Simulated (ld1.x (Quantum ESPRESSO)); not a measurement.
**LDA (PZ) PAW dataset for Au (Z = 79), scalar-relativistic all-electron reference.**

The input file (ld1.x (Quantum ESPRESSO) 7.5):

```
&input
   title='Au', zed=79., rel=1, dft='PZ', iswitch=3,
   config='[Xe] 4f14 5d9 6s0 6p0',
   nld=3, rlderiv=2.05, eminld=-12.0, emaxld=5.0, deld=0.04
 /
 &inputp
   pseudotype=3, lpaw=.true., tm=.true., lloc=-2, rcloc=1.10,
   nlcc=.false.,
   which_augfun='BESSEL', rmatch_augfun=1.25,
   file_pseudopw='Au.UPF', file_wfcaegen='ae.wfc', file_wfcncgen='nc.wfc', file_beta='beta', file_chi='chi', file_wfcusgen='us.wfc'
 /
6
5S  1  0   2.00   0.00  1.20  1.45  0.0
6S  2  0   0.00   0.00  1.20  1.45  0.0
5P  2  1   6.00   0.00  1.75  1.85  0.0
6P  3  1   0.00   0.00  1.75  1.85  0.0
5D  3  2   9.00   0.00  1.55  1.90  0.0
5D  3  2   0.00  -0.30  1.55  1.90  0.0
 &test
   configts(1)='5s2 5p6 5d9 6s0 6p0'
 /
```

Command:

```bash
ld1.x < Au.in > Au.out
```

Output (shortened: banner, matrices, multipoles, cross overlaps and the repeated all-electron block are left out):

```
Program LD1 v.7.5
     --------------------------- All-electron run ----------------------------

     Au
     scalar relativistic calculation

     atomic number is 79.00
     dft =PZ   lsd =0 sic =0 latt =0  beta=0.20 tr2=1.0E-14
     Exchange-correlation= PZ
                           (   1   1   0   0   0   0   0)
     mesh =1279 r(mesh) = 100.03820 a.u. xmin = -7.00 dx = 0.01250
     1 Ry =  13.60569312 eV, c = 137.03599908

     n l     nl                  e(Ry)          e(Ha)          e(eV)
     1 0     1S 1( 2.00)     -5934.6850     -2967.3425    -80745.5023
     2 0     2S 1( 2.00)     -1048.5194      -524.2597    -14265.8333
     2 1     2P 1( 6.00)      -906.9157      -453.4578    -12339.2167
     3 0     3S 1( 2.00)      -248.6767      -124.3384     -3383.4195
     3 1     3P 1( 6.00)      -207.6158      -103.8079     -2824.7567
     4 0     4S 1( 2.00)       -55.1811       -27.5905      -750.7766
     4 1     4P 1( 6.00)       -41.7145       -20.8572      -567.5545
     3 2     3D 1(10.00)      -163.7098       -81.8549     -2227.3846
     5 0     5S 1( 2.00)        -9.5887        -4.7943      -130.4609
     5 1     5P 1( 6.00)        -5.9984        -2.9992       -81.6130
     4 2     4D 1(10.00)       -25.5528       -12.7764      -347.6642
     4 3     4F 1(14.00)        -7.5976        -3.7988      -103.3702
     5 2     5D 1( 9.00)        -2.0305        -1.0153       -27.6266
     6 0     6S 1( 0.00)        -1.7032        -0.8516       -23.1726
     6 1     6P 1( 0.00)        -1.0893        -0.5446       -14.8202

     final scf error:  6.8E-15 reached in  26 iterations

     Etot =  -38000.441906 Ry,  -19000.220953 Ha, -517022.351110 eV

     Ekin =   42518.528700 Ry,   21259.264350 Ha,  578494.053529 eV
     Encl =  -94463.185002 Ry,  -47231.592501 Ha,-1285237.106563 eV
     Eh   =   14646.483079 Ry,    7323.241540 Ha,  199275.554109 eV
     Exc  =    -702.268683 Ry,    -351.134341 Ha,   -9554.852184 eV

     normalization and overlap integrals

     s(1S/1S) =  1.000000  <r> =   0.0169  <r2> =    0.0004  r(max) =   0.0104
     s(2S/2S) =  1.000000  <r> =   0.0712  <r2> =    0.0060  r(max) =   0.0604
     s(2P/2P) =  1.000000  <r> =   0.0643  <r2> =    0.0050  r(max) =   0.0501
     s(3S/3S) =  1.000000  <r> =   0.1840  <r2> =    0.0387  r(max) =   0.1704
     s(3P/3P) =  1.000000  <r> =   0.1852  <r2> =    0.0398  r(max) =   0.1683
     s(4S/4S) =  1.000000  <r> =   0.4073  <r2> =    0.1872  r(max) =   0.3841
     s(4P/4P) =  1.000000  <r> =   0.4339  <r2> =    0.2140  r(max) =   0.4038
     s(3D/3D) =  1.000000  <r> =   0.1677  <r2> =    0.0329  r(max) =   0.1378
     s(5S/5S) =  1.000000  <r> =   0.9247  <r2> =    0.9596  r(max) =   0.8441
     s(5P/5P) =  1.000000  <r> =   1.0676  <r2> =    1.2891  r(max) =   0.9565
     s(4D/4D) =  1.000000  <r> =   0.4586  <r2> =    0.2431  r(max) =   0.4088
     s(4F/4F) =  1.000000  <r> =   0.4986  <r2> =    0.3013  r(max) =   0.3746
     s(5D/5D) =  1.000000  <r> =   1.4982  <r2> =    2.6269  r(max) =   1.1979
     s(6S/6S) =  1.000000  <r> =   2.4109  <r2> =    6.5147  r(max) =   2.1288
     s(6P/6P) =  1.000000  <r> =   3.0478  <r2> =   10.4417  r(max) =   2.6659

     ------------------------ End of All-electron run ------------------------

     --------------------- Generating PAW atomic setup --------------------

      Generating local potential from pseudized AE potential:
      Matching radius rcloc =   1.1000
      Enforcing V''(0)=0 (lloc=-2)

      Local pseudo, rcloc= 1.111 Estimated cut-off energy=    25.69 Ry

      Computing core charge for PAW:

       r > 0.74 : true rho core
       r < 0.74 : rho core = a sin(br)/r    a=  54.32  b=   3.64

      Integrated core pseudo-charge :  14.50
      Wfc-us  5S rcutus= 1.463  Estimated cut-off energy=    25.92 Ry
      Wfc-us  6S rcutus= 1.463  Estimated cut-off energy=    51.97 Ry
      Wfc-us  5P rcutus= 1.832  Estimated cut-off energy=    26.04 Ry
      Wfc-us  6P rcutus= 1.832  Estimated cut-off energy=    48.72 Ry
      Wfc-us  5D rcutus= 1.879  Estimated cut-off energy=    33.19 Ry
      Wfc-us  5D rcutus= 1.879  Estimated cut-off energy=    49.18 Ry

     Required augmentation: BESSEL   radius:    1.250000
     Suggested rho cutoff for augmentation:  62.61 Ry

     Estimated PAW energy = -939.171315 Ryd

     ------------------- End of pseudopotential generation -------------------

     Computing logarithmic derivative in   2.03770
     Computing logarithmic derivative in   2.03770
     Computing the partial wave expansion
     R is outside the sphere for l=    0 j= 0.00
     R is outside the sphere for l=    0 j= 0.00
     R is outside the sphere for l=    1 j= 0.00
     R is outside the sphere for l=    1 j= 0.00
     R is outside the sphere for l=    2 j= 0.00
     R is outside the sphere for l=    2 j= 0.00

     ---------------------- Testing the pseudopotential ----------------------

     Au
     scalar relativistic calculation

     atomic number is 79.00   valence charge is 19.00
     dft = SLA  PZ   NOGX NOGC   lsd =0 sic =0 latt =0  beta=0.20 tr2=1.0E-14
     mesh =1279 r(mesh) = 100.03820 xmin = -7.00 dx = 0.01250

     n l     nl             e AE (Ry)        e PS (Ry)    De AE-PS (Ry)
     1 0     5S   1( 2.00)       -9.58870       -9.58870        0.00000
     2 1     5P   1( 6.00)       -5.99844       -5.99844       -0.00000
     3 2     5D   1( 9.00)       -2.03052       -2.03053        0.00000
     2 0     6S   1( 0.00)       -1.70315       -1.70315       -0.00000
     3 1     6P   1( 0.00)       -1.08926       -1.08926        0.00000

     eps = 8.6E-15  iter =  4

     Etot =  -38000.441906 Ry,  -19000.220953 Ha, -517022.351110 eV
     Etotps =  -939.171317 Ry,    -469.585659 Ha,  -12778.076734 eV

     Ekin =     461.320718 Ry,     230.660359 Ha,    6276.588122 eV
     Encl =    -903.830704 Ry,    -451.915352 Ha,  -12297.243198 eV
     Ehrt =     205.607177 Ry,     102.803589 Ha,    2797.428158 eV
     Ecxc =    -702.268508 Ry,    -351.134254 Ha,   -9554.849816 eV

     ---------------------- End of pseudopotential test ----------------------
```

The ghost test of this file was not conclusive. Its overlap operator is not positive definite in a basis up to 400 Ry (lowest eigenvalue s -0.03, p -0.03), so the file is unfit for use: the generalised eigenproblem breaks down once the basis is large enough, and its test numbers describe a broken file.

Generation and configuration tests took about 3.9 s on one core of a shared server CPU.
